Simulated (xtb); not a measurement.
xtb input (GFN2-xTB):

```bash
xtb mol.xyz --gfn 2 --ohess tight --chrg 1 --uhf 0
```
mol.xyz:
```
4

Sn     0.03459095     0.02374679     0.34654968
F      1.82142936    -1.10283868    -0.10397542
F     -0.00480944     2.15725549    -0.11110979
F     -1.84766140    -1.00147634    -0.07794950
```

End of the output:

```
optimized geometry written to: xtbopt.xyz

           -------------------------------------------------
          | TOTAL ENERGY              -15.771756030071 Eh   |
          | TOTAL ENTHALPY            -15.761721884409 Eh   |
          | TOTAL FREE ENERGY         -15.800056791394 Eh   |
          | GRADIENT NORM               0.000118024611 Eh/α |
          | HOMO-LUMO GAP               1.485539340812 eV   |
           -------------------------------------------------

------------------------------------------------------------------------
------------------------------------------------------------------------
 total:
 SCF:
 ANC optimizer:
 analytical hessian:
```
